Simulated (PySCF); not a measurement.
C₃H₉AlO₂, SMILES [CH2](C)[Al]([OH])[O]C.

Geometry optimised at B3LYP-D3(BJ)/def2-SVP. Other conformers were not sampled.

Vertical ionisation energy (IE) and electron affinity (EA) in eV. Rows of orbital energies are one-electron estimates. Where ΔSCF, EOM or ADC give a negative EA the extra electron is unbound and the value depends on the basis.

```csv
level,IE,EA
"−ε(HOMO), −ε(LUMO), ωB97X/def2-TZVP (PySCF)",10.28,-1.85
"−ε(HOMO), −ε(LUMO), PBE/def2-TZVP (PySCF)",6.39,0.88
```
